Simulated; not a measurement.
Molecule: trifluoromethylgermane, CH$_{3}$F$_{3}$Ge, net charge 0, singlet state. SMILES: F[C](F)(F)[GeH3]

Atoms: F1, C2, F3, F4, Ge5, H6, H7, H8. Bonds: F1-C2, C2-F3, C2-F4, C2-Ge5, Ge5-H6, Ge5-H7, Ge5-H8.

Optimised bond lengths (Å) and angles (degrees) at several levels: SVWN5/def2-TZVP with the program; r2SCAN/def2-TZVP with the program; wB97X-V/def2-TZVP with the program.

```json
[
 {"coordinate": "F1-C2", "SVWN5/def2-TZVP": "(withheld)", "r2SCAN/def2-TZVP": "1.352", "wB97X-V/def2-TZVP": "1.350"},
 {"coordinate": "C2-F3", "SVWN5/def2-TZVP": "(withheld)", "r2SCAN/def2-TZVP": "1.352", "wB97X-V/def2-TZVP": "1.350"},
 {"coordinate": "C2-Ge5", "SVWN5/def2-TZVP": "(withheld)", "r2SCAN/def2-TZVP": "2.005", "wB97X-V/def2-TZVP": "2.002"},
 {"coordinate": "Ge5-H6", "SVWN5/def2-TZVP": "(withheld)", "r2SCAN/def2-TZVP": "1.527", "wB97X-V/def2-TZVP": "1.527"},
 {"coordinate": "F1-C2-F3", "SVWN5/def2-TZVP": "(withheld)", "r2SCAN/def2-TZVP": "106.8", "wB97X-V/def2-TZVP": "106.8"},
 {"coordinate": "F1-C2-Ge5", "SVWN5/def2-TZVP": "(withheld)", "r2SCAN/def2-TZVP": "112.0", "wB97X-V/def2-TZVP": "112.0"}
]
```

**Question.** Fill in the missing entries.

**Answer.** 
- F1-C2, SVWN5/def2-TZVP: 1.342
- C2-F3, SVWN5/def2-TZVP: 1.342
- C2-Ge5, SVWN5/def2-TZVP: 1.989
- Ge5-H6, SVWN5/def2-TZVP: 1.533
- F1-C2-F3, SVWN5/def2-TZVP: 107.1
- F1-C2-Ge5, SVWN5/def2-TZVP: 111.8
